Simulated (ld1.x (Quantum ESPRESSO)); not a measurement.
**Building the TM semilocal potential for manganese (Mn) (LDA (PZ), scalar-relativistic).**

ld1.x (Quantum ESPRESSO) 7.5 was run on this input:

```
&input
   title='Mn', zed=25., rel=1, dft='PZ', iswitch=3,
   config='[Ar] 3d5 4s2 4p0 4f-2',
   nld=4, rlderiv=2.70, eminld=-3.0, emaxld=5.0, deld=0.02
 /
 &inputp
   pseudotype=1, tm=.true., lloc=3,
   nlcc=.true., rcore=1.20,
   file_pseudopw='Mn.pp', file_wfcaegen='ae.wfc', file_wfcncgen='nc.wfc'
 /
4
4S  1  0   2.00   0.00  1.85  1.85  0.0
4P  2  1   0.00   0.00  2.45  2.45  0.0
3D  3  2   5.00   0.00  1.15  1.15  0.0
4F  4  3  -2.00  -0.10  2.50  2.50  0.0
 &test
   configts(1)='3d5 4s2 4p0'
 /
```

Command:

```bash
ld1.x < Mn.in > Mn.out
```

The program printed (shortened: banner, matrices, multipoles, cross overlaps and the repeated all-electron block are left out):

```
Program LD1 v.7.5
     --------------------------- All-electron run ----------------------------

     Mn
     scalar relativistic calculation

     atomic number is 25.00
     dft =PZ   lsd =0 sic =0 latt =0  beta=0.20 tr2=1.0E-14
     Exchange-correlation= PZ
                           (   1   1   0   0   0   0   0)
     mesh =1187 r(mesh) = 100.09544 a.u. xmin = -7.00 dx = 0.01250
     1 Ry =  13.60569312 eV, c = 137.03599908

     n l     nl                  e(Ry)          e(Ha)          e(eV)
     1 0     1S 1( 2.00)      -471.4664      -235.7332     -6414.6273
     2 0     2S 1( 2.00)       -54.5516       -27.2758      -742.2125
     2 1     2P 1( 6.00)       -46.2877       -23.1439      -629.7768
     3 0     3S 1( 2.00)        -6.2771        -3.1385       -85.4037
     3 1     3P 1( 6.00)        -4.0047        -2.0023       -54.4860
     3 2     3D 1( 5.00)        -0.5150        -0.2575        -7.0071
     4 0     4S 1( 2.00)        -0.3888        -0.1944        -5.2896
     4 1     4P 1( 0.00)        -0.1084        -0.0542        -1.4746

     final scf error:  1.1E-15 reached in  31 iterations

     Etot =   -2312.275944 Ry,   -1156.137972 Ha,  -31460.116915 eV

     Ekin =    2336.663767 Ry,    1168.331883 Ha,   31791.930143 eV
     Encl =   -5524.260032 Ry,   -2762.130016 Ha,  -75161.386723 eV
     Eh   =     974.761691 Ry,     487.380845 Ha,   13262.308435 eV
     Exc  =     -99.441370 Ry,     -49.720685 Ha,   -1352.968769 eV

     normalization and overlap integrals

     s(1S/1S) =  1.000000  <r> =   0.0610  <r2> =    0.0050  r(max) =   0.0400
     s(2S/2S) =  1.000000  <r> =   0.2801  <r2> =    0.0927  r(max) =   0.2331
     s(2P/2P) =  1.000000  <r> =   0.2474  <r2> =    0.0753  r(max) =   0.1885
     s(3S/3S) =  1.000000  <r> =   0.8532  <r2> =    0.8413  r(max) =   0.7361
     s(3P/3P) =  1.000000  <r> =   0.9054  <r2> =    0.9685  r(max) =   0.7547
     s(3D/3D) =  1.000000  <r> =   1.2227  <r2> =    2.0248  r(max) =   0.7547
     s(4S/4S) =  1.000000  <r> =   3.0681  <r2> =   10.9382  r(max) =   2.4747
     s(4P/4P) =  1.000000  <r> =   4.4023  <r2> =   23.1554  r(max) =   3.3825

     ------------------------ End of All-electron run ------------------------

     --------------------- Generating NC pseudopotential ---------------------

      Generating local pot.: lloc=3, matching radius rcloc =   2.5000

      Computing core charge for nlcc:

       r > 1.21 : true rho core
       r < 1.21 : rho core = a sin(br)/r    a=   7.19  b=   2.15

      Integrated core pseudo-charge :   5.65

      Wfc   4S  rcut= 1.833  Using Troullier-Martins method

      Wfc   4P  rcut= 2.475  Using Troullier-Martins method

      Wfc   3D  rcut= 1.140  Using Troullier-Martins method

     ------------------- End of pseudopotential generation -------------------

     Computing logarithmic derivative in   2.68423
     Computing logarithmic derivative in   2.68423
     Computing the partial wave expansion
     R is outside the sphere for l=    0 j= 0.00
     R is outside the sphere for l=    1 j= 0.00
     R is outside the sphere for l=    2 j= 0.00
       no projector for channel:   3

     ---------------------- Testing the pseudopotential ----------------------

     Mn
     scalar relativistic calculation

     atomic number is 25.00   valence charge is  7.00
     dft =PZ   lsd =0 sic =0 latt =0  beta=0.20 tr2=1.0E-14
     mesh =1187 r(mesh) = 100.09544 xmin = -7.00 dx = 0.01250

     n l     nl             e AE (Ry)        e PS (Ry)    De AE-PS (Ry)
     3 2     3D   1( 5.00)       -0.51502       -0.51501       -0.00000
     1 0     4S   1( 2.00)       -0.38878       -0.38877       -0.00000
     2 1     4P   1( 0.00)       -0.10838       -0.10838       -0.00000

     eps = 6.9E-15  iter =  5

     Etot =   -2312.275944 Ry,   -1156.137972 Ha,  -31460.116915 eV
     Etotps =   -37.166296 Ry,     -18.583148 Ha,    -505.673222 eV

     Ekin =      56.221843 Ry,      28.110922 Ha,     764.937144 eV
     Encl =     -70.486764 Ry,     -35.243382 Ha,    -959.021287 eV
     Ehrt =      27.721450 Ry,      13.860725 Ha,     377.169542 eV
     Ecxc =     -15.925751 Ry,      -7.962876 Ha,    -216.680882 eV
     (Ecc =      -7.049735 Ry,      -3.524867 Ha,     -95.916528 eV)
     Epseu=     -34.697074 Ry,     -17.348537 Ha,    -472.077739 eV

     ---------------------- End of pseudopotential test ----------------------
```

Generation and configuration tests took about 1.9 s on one core of a shared server CPU.

Transferability test of the new file with ld1.x, input:

```
&input
   title='Mn', zed=25., rel=1, dft='PZ', iswitch=2,
   config='[Ar] 3d5 4s2 4p0 4f-2'
 /
 &test
   file_pseudo='Mn.pp', nconf=10,
   configts(1)='3d5 4s2 4p0',
   configts(2)='3d5 4s1 4p0',
   configts(3)='3d5 4s0 4p0',
   configts(4)='3d4 4s0 4p0',
   configts(5)='3d3 4s0 4p0',
   configts(6)='3d5.5 4s1.5 4p0',
   configts(7)='3d6 4s1 4p0',
   configts(8)='3d4 4s2 4p1',
   configts(9)='3d5 4s2 4p0', lsdts(9)=1,
   configts(10)='3d5 4s1 4p0', lsdts(10)=1
 /
```

```bash
ld1.x < Mn.test.in > Mn.test.out
```

Pseudopotential blocks of its output, shortened (energy terms left out):

```
     ---------------------- Testing the pseudopotential ----------------------

     n l     nl             e AE (Ry)        e PS (Ry)    De AE-PS (Ry)
     3 2     3D   1( 5.00)       -0.51502       -0.51501       -0.00000
     1 0     4S   1( 2.00)       -0.38878       -0.38877       -0.00000
     2 1     4P   1( 0.00)       -0.10838       -0.10838       -0.00000

     eps = 5.0E-15  iter = 18

     Etot =   -2312.275944 Ry,   -1156.137972 Ha,  -31460.116915 eV
     Etotps =   -37.166297 Ry,     -18.583148 Ha,    -505.673225 eV

     ---------------------- End of pseudopotential test ----------------------

          ---------------------- Testing the pseudopotential ----------------------

     n l     nl             e AE (Ry)        e PS (Ry)    De AE-PS (Ry)
     3 2     3D   1( 5.00)       -1.11813       -1.11429       -0.00384
     1 0     4S   1( 1.00)       -0.89453       -0.89533        0.00079
     2 1     4P   1( 0.00)       -0.54353       -0.54436        0.00083

     eps = 5.7E-15  iter = 16

     Etot =   -2311.639903 Ry,   -1155.819951 Ha,  -31451.463127 eV
     Etotps =   -36.529905 Ry,     -18.264953 Ha,    -497.014681 eV
     dEtot_ae =       0.636042 Ry
     dEtot_ps =       0.636391 Ry,   Delta E=      -0.000350 Ry

     ---------------------- End of pseudopotential test ----------------------

          ---------------------- Testing the pseudopotential ----------------------

     n l     nl             e AE (Ry)        e PS (Ry)    De AE-PS (Ry)
     3 2     3D   1( 5.00)       -1.80947       -1.80349       -0.00598  !
     1 0     4S   1( 0.00)       -1.43943       -1.44419        0.00476
     2 1     4P   1( 0.00)       -1.02222       -1.02746        0.00524  !

     eps = 4.7E-15  iter = 10

     Etot =   -2310.472970 Ry,   -1155.236485 Ha,  -31435.586200 eV
     Etotps =   -35.360656 Ry,     -17.680328 Ha,    -481.106239 eV
     dEtot_ae =       1.802974 Ry
     dEtot_ps =       1.805640 Ry,   Delta E=      -0.002666 Ry

     ---------------------- End of pseudopotential test ----------------------

          ---------------------- Testing the pseudopotential ----------------------

     n l     nl             e AE (Ry)        e PS (Ry)    De AE-PS (Ry)
     3 2     3D   1( 4.00)       -3.04926       -3.09395        0.04469  !
     1 0     4S   1( 0.00)       -2.21752       -2.23818        0.02066  !
     2 1     4P   1( 0.00)       -1.71369       -1.72155        0.00786  !

     eps = 6.2E-16  iter =  9

     Etot =   -2308.061385 Ry,   -1154.030693 Ha,  -31402.774920 eV
     Etotps =   -32.933889 Ry,     -16.466945 Ha,    -448.088393 eV
     dEtot_ae =       4.214559 Ry
     dEtot_ps =       4.232407 Ry,   Delta E=      -0.017848 Ry

     ---------------------- End of pseudopotential test ----------------------

          ---------------------- Testing the pseudopotential ----------------------

     n l     nl             e AE (Ry)        e PS (Ry)    De AE-PS (Ry)
     3 2     3D   1( 3.00)       -4.48357       -4.62701        0.14344  !
     1 0     4S   1( 0.00)       -3.09608       -3.19655        0.10047  !
     2 1     4P   1( 0.00)       -2.51484       -2.54975        0.03491  !

     eps = 6.1E-18  iter =  9

     Etot =   -2304.309988 Ry,   -1152.154994 Ha,  -31351.734552 eV
     Etotps =   -29.091915 Ry,     -14.545957 Ha,    -395.815665 eV
     dEtot_ae =       7.965957 Ry
     dEtot_ps =       8.074382 Ry,   Delta E=      -0.108425 Ry

     ---------------------- End of pseudopotential test ----------------------

          ---------------------- Testing the pseudopotential ----------------------

     n l     nl             e AE (Ry)        e PS (Ry)    De AE-PS (Ry)
     3 2     3D   1( 5.50)       -0.37692       -0.37084       -0.00608  !
     1 0     4S   1( 1.50)       -0.35131       -0.35352        0.00221
     2 1     4P   1( 0.00)       -0.09042       -0.09194        0.00153

     eps = 4.9E-15  iter = 14

     Etot =   -2312.313063 Ry,   -1156.156531 Ha,  -31460.621934 eV
     Etotps =   -37.201092 Ry,     -18.600546 Ha,    -506.146641 eV
     dEtot_ae =      -0.037118 Ry
     dEtot_ps =      -0.034795 Ry,   Delta E=      -0.002323 Ry

     ---------------------- End of pseudopotential test ----------------------

          ---------------------- Testing the pseudopotential ----------------------

     n l     nl             e AE (Ry)        e PS (Ry)    De AE-PS (Ry)
     3 2     3D   1( 6.00)       -0.26518       -0.25837       -0.00682  !
     1 0     4S   1( 1.00)       -0.31900       -0.32419        0.00520  !
     2 1     4P   1( 0.00)       -0.07524       -0.07842        0.00318

     eps = 8.6E-15  iter = 25

     Etot =   -2312.305170 Ry,   -1156.152585 Ha,  -31460.514556 eV
     Etotps =   -37.187923 Ry,     -18.593962 Ha,    -505.967474 eV
     dEtot_ae =      -0.029226 Ry
     dEtot_ps =      -0.021627 Ry,   Delta E=      -0.007599 Ry

     ---------------------- End of pseudopotential test ----------------------

          ---------------------- Testing the pseudopotential ----------------------

     n l     nl             e AE (Ry)        e PS (Ry)    De AE-PS (Ry)
     3 2     3D   1( 4.00)       -0.97235       -1.00563        0.03328  !
     1 0     4S   1( 2.00)       -0.54006       -0.53913       -0.00094
     2 1     4P   1( 1.00)       -0.20097       -0.19726       -0.00371

     eps = 1.8E-16  iter = 14

     Etot =   -2311.693859 Ry,   -1155.846929 Ha,  -31452.197240 eV
     Etotps =   -36.568350 Ry,     -18.284175 Ha,    -497.537749 eV
     dEtot_ae =       0.582085 Ry
     dEtot_ps =       0.597946 Ry,   Delta E=      -0.015861 Ry

     ---------------------- End of pseudopotential test ----------------------

          ---------------------- Testing the pseudopotential ----------------------

     n l     nl             e AE (Ry)        e PS (Ry)    De AE-PS (Ry)
     3 2     3D   1( 5.00)       -0.60666       -0.61406        0.00739  !
     1 0     4S   1( 1.00)       -0.41688       -0.41573       -0.00115
     2 1     4P   1( 0.00)       -0.12129       -0.12078       -0.00051
     3 2     3D   2( 0.00)       -0.31114       -0.23401       -0.07713  !
     1 0     4S   2( 1.00)       -0.34425       -0.34313       -0.00112
     2 1     4P   2( 0.00)       -0.09306       -0.09414        0.00108

     eps = 4.5E-15  iter = 19

     Etot =   -2312.647418 Ry,   -1156.323709 Ha,  -31465.171075 eV
     Etotps =   -37.651523 Ry,     -18.825761 Ha,    -512.275063 eV
     dEtot_ae =      -0.371474 Ry
     dEtot_ps =      -0.485226 Ry,   Delta E=       0.113752 Ry

     ---------------------- End of pseudopotential test ----------------------

          ---------------------- Testing the pseudopotential ----------------------

     n l     nl             e AE (Ry)        e PS (Ry)    De AE-PS (Ry)
     3 2     3D   1( 5.00)       -1.21337       -1.21680        0.00344
     1 0     4S   1( 1.00)       -0.94459       -0.94261       -0.00198
     2 1     4P   1( 0.00)       -0.57863       -0.57743       -0.00120
     3 2     3D   2( 0.00)       -0.87997       -0.79169       -0.08828  !
     1 0     4S   2( 0.00)       -0.75046       -0.74683       -0.00363
     2 1     4P   2( 0.00)       -0.43585       -0.43581       -0.00005

     eps = 5.7E-15  iter = 26

     Etot =   -2312.088860 Ry,   -1156.044430 Ha,  -31457.571498 eV
     Etotps =   -37.095091 Ry,     -18.547546 Ha,    -504.704429 eV
     dEtot_ae =       0.187085 Ry
     dEtot_ps =       0.071205 Ry,   Delta E=       0.115879 Ry

     ---------------------- End of pseudopotential test ----------------------
```
